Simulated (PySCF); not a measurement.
## Steps of a relaxation of [Yb(C4H4)2]−

[Yb(C4H4)2]− (singlet in the valence; each metal's 4f electrons, 13 of them, lie in its core potential, out of spins and levels; a saddle point, relaxed within its symmetry). PySCF 2.14.0, RKS BP86, Yb lcecp-1-SVP with ECP59, C def2-SVP, H def2-SVP; non-relativistic Hamiltonian with scalar-relativistic core potentials where named; density fitting; no spin-orbit coupling. Origin of the start: template. Columns: position (Å) and force (eV/Å). Energies are counted from the last step; some of the 9 steps are shown. Forces carry noise of the integration grid, about 0.01 to 0.03 eV/Å.

Run from Python with OMP_NUM_THREADS=4. Where DIIS fails, smearing, a level shift and second-order steps follow.
It took 62 s on 4 threads of Arm Neoverse V2, with other jobs on the host, from the converged density of the start.

```xyz
17
step 0  E = 0.136 eV
Yb    0.0000    0.0000    0.0000     0.00    0.00    0.00
C     0.9949    0.2666    2.2972     0.45    0.12   -0.26
C    -0.2666    0.9949    2.2972    -0.12    0.45   -0.26
C    -0.9949   -0.2666    2.2972    -0.45   -0.12   -0.26
C     0.2666   -0.9949    2.2972     0.12   -0.45   -0.26
H     2.0478    0.5487    2.3472     0.35    0.09    0.20
H    -0.5487    2.0478    2.3472    -0.09    0.35    0.20
H    -2.0478   -0.5487    2.3472    -0.35   -0.09    0.20
H     0.5487   -2.0478    2.3472     0.09   -0.35    0.20
C     0.9949   -0.2666   -2.2972     0.45   -0.12    0.26
C    -0.2666   -0.9949   -2.2972    -0.12   -0.45    0.26
C    -0.9949    0.2666   -2.2972    -0.45    0.12    0.26
C     0.2666    0.9949   -2.2972     0.12    0.45    0.26
H     2.0478   -0.5487   -2.3472     0.35   -0.09   -0.20
H    -0.5487   -2.0478   -2.3472    -0.09   -0.35   -0.20
H    -2.0478    0.5487   -2.3472    -0.35    0.09   -0.20
H     0.5487    2.0478   -2.3472     0.09    0.35   -0.20
```

```xyz
17
step 3  E = 0.008 eV
Yb    0.0000    0.0000    0.0000     0.00    0.00    0.00
C     1.0067    0.2713    2.2760    -0.02    0.00    0.02
C    -0.2713    1.0067    2.2760     0.00   -0.02    0.02
C    -1.0067   -0.2713    2.2760     0.02    0.00    0.02
C     0.2713   -1.0067    2.2760     0.00    0.02    0.02
H     2.0638    0.5564    2.4197    -0.11   -0.03    0.02
H    -0.5564    2.0638    2.4197     0.03   -0.11    0.02
H    -2.0638   -0.5564    2.4197     0.11    0.03    0.02
H     0.5564   -2.0638    2.4197    -0.03    0.11    0.02
C     1.0067   -0.2713   -2.2760    -0.02    0.00   -0.02
C    -0.2713   -1.0067   -2.2760     0.00    0.02   -0.02
C    -1.0067    0.2713   -2.2760     0.02    0.00   -0.02
C     0.2713    1.0067   -2.2760     0.00   -0.02   -0.02
H     2.0638   -0.5564   -2.4197    -0.11    0.03   -0.02
H    -0.5564   -2.0638   -2.4197     0.03    0.11   -0.02
H    -2.0638    0.5564   -2.4197     0.11   -0.03   -0.02
H     0.5564    2.0638   -2.4197    -0.03   -0.11   -0.02
```

```xyz
17
step 5  E = 0.001 eV
Yb    0.0000    0.0000    0.0000     0.00    0.00    0.00
C     1.0044    0.2722    2.2810     0.00    0.00    0.02
C    -0.2722    1.0044    2.2810     0.00    0.00    0.02
C    -1.0044   -0.2722    2.2810     0.00    0.00    0.02
C     0.2722   -1.0044    2.2810     0.00    0.00    0.02
H     2.0545    0.5569    2.4476     0.01    0.00    0.00
H    -0.5569    2.0545    2.4476     0.00    0.01    0.00
H    -2.0545   -0.5569    2.4476    -0.01    0.00    0.00
H     0.5569   -2.0545    2.4476     0.00   -0.01    0.00
C     1.0044   -0.2722   -2.2810     0.00    0.00   -0.02
C    -0.2722   -1.0044   -2.2810     0.00    0.00   -0.02
C    -1.0044    0.2722   -2.2810     0.00    0.00   -0.02
C     0.2722    1.0044   -2.2810     0.00    0.00   -0.02
H     2.0545   -0.5569   -2.4476     0.01    0.00    0.00
H    -0.5569   -2.0545   -2.4476     0.00   -0.01    0.00
H    -2.0545    0.5569   -2.4476    -0.01    0.00    0.00
H     0.5569    2.0545   -2.4476     0.00    0.01    0.00
```

Task: Where does the relaxation end?

Result: It converges at step 8 in D4:
```xyz
17
step 8  E = 0
Yb    0.0000    0.0000    0.0000
C     1.0038    0.2745    2.2876
C    -0.2745    1.0038    2.2876
C    -1.0038   -0.2745    2.2876
C     0.2745   -1.0038    2.2876
H     2.0534    0.5616    2.4557
H    -0.5616    2.0534    2.4557
H    -2.0534   -0.5616    2.4557
H     0.5616   -2.0534    2.4557
C     1.0038   -0.2745   -2.2876
C    -0.2745   -1.0038   -2.2876
C    -1.0038    0.2745   -2.2876
C     0.2745    1.0038   -2.2876
H     2.0534   -0.5616   -2.4557
H    -0.5616   -2.0534   -2.4557
H    -2.0534    0.5616   -2.4557
H     0.5616    2.0534   -2.4557
```

Task: How did the contacts change?

Result: 
| contact | start (Å) | end (Å) |
| --- | --- | --- |
| Yb1–C2 (C4H4) | 2.518 | 2.513 |
| Yb1–C10 (C4H4) | 2.518 | 2.513 |


An lcecp potential fixes the number of 4f electrons, so in runs with it no electron can move into or out of that shell.
